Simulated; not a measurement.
Q: Numerical settings for neutral bohrium, [Rn] 5f14 6d5 7s2. Calculated with a radial shooting solver on a logarithmic mesh with Libxc functionals: scalar-relativistic Kohn-Sham, LDA (Slater exchange, Perdew-Wang correlation), spin-polarised, spherical densities, finite nucleus; open shells are filled with parallel spins first (spin-orbit coupling, left out, can overturn this in heavy ions); Fermi nuclear charge, rms radius 5.97 fm (estimated from 0.836 A^(1/3) + 0.57 fm). The defaults (mesh step 0.008 in ln r, mesh end at 40 bohr or more with all orbitals vanishing there, Anderson mixing 0.5 over 9 steps, residual threshold near 1e-9 with the energy settled to 1e-9 hartree or 1e-11 of itself, here a cap of 97 iterations) give E = -41460.342 hartree and 6d at -5.418 eV in 14 iterations. Run on one thread of a shared host, so times are rough (Arm Neoverse V2): 0.34 s of CPU time, 0.34 s wall, 14 iterations on 2440 mesh points. One setting is changed at a time: mesh step in ln r 0.12; mesh step in ln r 0.012; mesh step in ln r 0.08; mesh end (bohr) 12; mesh end (bohr) 20; residual threshold 1e-05; residual threshold 0.001; mixing 1; linear mixing, mixing 0.2; linear mixing, mixing 0.05; mixing history 2; iteration cap 2. Which runs fail to converge, and which converge to a wrong energy?

A: Not converged within the cap: mesh step in ln r 0.12; mesh step in ln r 0.08; linear mixing, mixing 0.05; iteration cap 2. No run marked as converged misses the energy by more than 1 mhartree.
